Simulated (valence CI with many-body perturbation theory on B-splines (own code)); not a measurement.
Lr XXXIII: E2, M1 decay

Method: valence CI with perturbative core correlation (CI+MBPT): three valence electrons over a frozen Dirac-Fock core [Xe] 4f14, radial functions for each j: 9 s, 9 p, 10 d, 8 f, 5 g, 3 h, 1 i, with the one-electron correlation potential Σ1, the two-electron term Σ2, the three-electron term Σ3, Breit, model QED; selected CI, second order for the rest (own B-spline code, finite nucleus).

No measured spectrum was set against this ion. As an estimate, large intervals hold to a few tenths of a per cent, small ones and those within an open d or f shell to about a per cent. Only levels of the ground parity were solved; by the run's estimate the other parity begins above the list, which can be wrong where configurations are misplaced.

Lines 1 to 50 of 53 in falling wavelength, among levels below 639550 cm⁻¹, chosen from the decays that carry over 1 % of a level's rate. Wavelengths and rates use the calculated energies. Electric multipoles are in the length gauge, E1 and E2 with the static RPA response of the core. Weak lines are less certain than strong ones. Lines between different terms over intervals too small for the method are left out, as are lines whose strength nearly cancels. The highest levels of a list are the least certain. Branching is blank where the lifetime is uncertain.

Levels are named by their leading jj configuration (3d3/2^4 stands for four electrons in 3d with j = 3/2), which in mixed levels can hold well under half, so a name can repeat and another be missing. Letters in brackets count levels of one name in rising energy.

| λ vac (Å) | Upper | Lower | Type | A (s⁻¹) | Branch % |
| --- | --- | --- | --- | --- | --- |
| 4190 | (5d3/2^2 5d5/2) J=7/2 | (5d3/2^2 5d5/2) J=5/2 [a] | M1 | 1.52e+02 | 40.7 |
| 4143 | (5d3/2^2 5d5/2) J=9/2 | (5d3/2^2 5d5/2) J=5/2 [a] | E2 | 1.05e-04 |  |
| 1942 | (5d3/2^2 5d5/2) J=5/2 [b] | (5d3/2^2 5d5/2) J=7/2 | M1 | 1.43e+02 | 1.3 |
| 1580 | (5d3/2^2 5d5/2) J=5/2 [b] | (5d3/2^2 5d5/2) J=3/2 | M1 | 5.97e+02 | 5.6 |
| 1327 | (5d3/2^2 5d5/2) J=5/2 [b] | (5d3/2^2 5d5/2) J=5/2 [a] | M1 | 2.09e+02 | 2.0 |
| 736.9 | (5d5/2^3) J=3/2 | (5d3/2 5d5/2^2) J=3/2 [b] | M1 | 6.55e+03 | 2.6 |
| 734.8 | (5d3/2 5d5/2^2) J=3/2 [a] | (5d3/2^2 5d5/2) J=5/2 [b] | M1 | 5.43e+03 | 2.4 |
| 693.4 | (5d3/2 5d5/2^2) J=5/2 [a] | (5d3/2^2 5d5/2) J=5/2 [b] | M1 | 2.83e+04 | 22.1 |
| 630.1 | (5d5/2^3) J=5/2 | (5d3/2 5d5/2^2) J=3/2 [b] | M1 | 1.59e+04 | 5.5 |
| 604.3 | (5d3/2 5d5/2^2) J=5/2 [b] | (5d3/2^2 5d5/2) J=5/2 [b] | M1 | 3.36e+04 | 44.8 |
| 601.2 | (5d3/2 5d5/2^2) J=7/2 [b] | (5d3/2^2 5d5/2) J=5/2 [b] | M1 | 9.39e+03 | 15.6 |
| 597.9 | (5d3/2 5d5/2^2) J=7/2 [a] | (5d3/2^2 5d5/2) J=7/2 | M1 | 3.81e+04 | 18.7 |
| 590.3 | (5d5/2^3) J=9/2 | (5d3/2 5d5/2^2) J=11/2 | M1 | 8.40e+03 | 3.6 |
| 585.1 | (5d3/2^2 5d5/2) J=5/2 [a] | (5d3/2^3) J=3/2 | M1 | 1.14e+05 | 100.0 |
| 559.6 | (5d3/2 5d5/2^2) J=9/2 | (5d3/2^2 5d5/2) J=9/2 | M1 | 7.51e+04 | 63.1 |
| 558.8 | (5d3/2 5d5/2^2) J=9/2 | (5d3/2^2 5d5/2) J=7/2 | M1 | 4.36e+04 | 36.7 |
| 555.0 | (5d5/2^3) J=3/2 | (5d3/2 5d5/2^2) J=5/2 [b] | M1 | 9.13e+03 | 3.7 |
| 546.4 | (5d3/2^2 5d5/2) J=3/2 | (5d3/2^3) J=3/2 | M1 | 8.93e+04 | 99.8 |
| 534.4 | (5d3/2 5d5/2^2) J=3/2 [a] | (5d3/2^2 5d5/2) J=1/2 | M1 | 2.43e+04 | 10.5 |
| 524.4 | (5d5/2^3) J=9/2 | (5d3/2 5d5/2^2) J=9/2 | M1 | 9.33e+04 | 39.4 |
| 523.3 | (5d3/2 5d5/2^2) J=7/2 [a] | (5d3/2^2 5d5/2) J=5/2 [a] | M1 | 1.65e+05 | 81.0 |
| 516.4 | (5d3/2 5d5/2^2) J=1/2 | (5d3/2^2 5d5/2) J=1/2 | M1 | 1.43e+05 | 93.1 |
| 513.4 | (5d3/2^2 5d5/2) J=7/2 | (5d3/2^3) J=3/2 | E2 | 2.22e+02 | 59.3 |
| 512.2 | (5d3/2^2 5d5/2) J=1/2 | (5d3/2^3) J=3/2 | M1 | 3.34e+04 | 98.0 |
| 512.2 | (5d3/2^2 5d5/2) J=1/2 | (5d3/2^3) J=3/2 | E2 | 6.59e+02 | 1.9 |
| 511.0 | (5d3/2 5d5/2^2) J=5/2 [a] | (5d3/2^2 5d5/2) J=7/2 | M1 | 4.35e+03 | 3.4 |
| 501.6 | (5d3/2 5d5/2^2) J=3/2 [a] | (5d3/2^2 5d5/2) J=3/2 | M1 | 1.40e+05 | 60.6 |
| 500.1 | (5d3/2 5d5/2^2) J=11/2 | (5d3/2^2 5d5/2) J=9/2 | M1 | 4.69e+04 | 99.4 |
| 496.4 | (5d5/2^3) J=3/2 | (5d3/2 5d5/2^2) J=5/2 [a] | M1 | 7.78e+04 | 31.4 |
| 494.3 | (5d5/2^3) J=5/2 | (5d3/2 5d5/2^2) J=7/2 [b] | M1 | 2.71e+04 | 9.3 |
| 494.0 | (5d5/2^3) J=9/2 | (5d3/2 5d5/2^2) J=7/2 [a] | M1 | 1.32e+05 | 55.9 |
| 492.5 | (5d5/2^3) J=3/2 | (5d3/2 5d5/2^2) J=1/2 | M1 | 5.99e+04 | 24.2 |
| 492.2 | (5d5/2^3) J=5/2 | (5d3/2 5d5/2^2) J=5/2 [b] | M1 | 4.12e+04 | 14.1 |
| 485.7 | (5d3/2 5d5/2^2) J=1/2 | (5d3/2^2 5d5/2) J=3/2 | M1 | 9.11e+03 | 5.9 |
| 481.9 | (5d3/2 5d5/2^2) J=5/2 [a] | (5d3/2^2 5d5/2) J=3/2 | M1 | 8.14e+04 | 63.8 |
| 477.1 | (5d5/2^3) J=3/2 | (5d3/2 5d5/2^2) J=3/2 [a] | M1 | 9.19e+04 | 37.1 |
| 476.3 | (5d3/2 5d5/2^2) J=3/2 [b] | (5d3/2^2 5d5/2) J=5/2 [b] | M1 | 7.42e+04 | 64.9 |
| 472.9 | (5d3/2 5d5/2^2) J=3/2 [a] | (5d3/2^2 5d5/2) J=5/2 [a] | M1 | 6.04e+04 | 26.1 |
| 460.9 | (5d3/2 5d5/2^2) J=5/2 [b] | (5d3/2^2 5d5/2) J=7/2 | M1 | 3.66e+04 | 48.8 |
| 459.6 | (5d3/2 5d5/2^2) J=7/2 [b] | (5d3/2^2 5d5/2) J=9/2 | M1 | 2.02e+04 | 33.6 |
| 459.1 | (5d3/2 5d5/2^2) J=7/2 [b] | (5d3/2^2 5d5/2) J=7/2 | M1 | 2.56e+04 | 42.5 |
| 455.4 | (5d3/2 5d5/2^2) J=5/2 [a] | (5d3/2^2 5d5/2) J=5/2 [a] | M1 | 1.27e+04 | 10.0 |
| 445.5 | (5d5/2^3) J=5/2 | (5d3/2 5d5/2^2) J=5/2 [a] | M1 | 7.70e+04 | 26.4 |
| 430.0 | (5d5/2^3) J=5/2 | (5d3/2 5d5/2^2) J=3/2 [a] | M1 | 8.30e+04 | 28.5 |
| 415.2 | (5d3/2 5d5/2^2) J=5/2 [b] | (5d3/2^2 5d5/2) J=5/2 [a] | M1 | 3.69e+03 | 4.9 |
| 413.7 | (5d3/2 5d5/2^2) J=7/2 [b] | (5d3/2^2 5d5/2) J=5/2 [a] | M1 | 3.64e+03 | 6.0 |
| 406.0 | (5d3/2^2 5d5/2) J=5/2 [b] | (5d3/2^3) J=3/2 | M1 | 9.36e+03 | 87.5 |
| 406.0 | (5d3/2^2 5d5/2) J=5/2 [b] | (5d3/2^3) J=3/2 | E2 | 3.80e+02 | 3.6 |
| 395.4 | (5d5/2^3) J=5/2 | (5d3/2 5d5/2^2) J=7/2 [a] | M1 | 4.43e+04 | 15.2 |
| 383.1 | (5d3/2 5d5/2^2) J=3/2 [b] | (5d3/2^2 5d5/2) J=1/2 | M1 | 1.83e+03 | 1.6 |

Timing: the run behind this took 78 s of wall time on one thread of Arm Neoverse V1. The host was shared, so the time is rough.
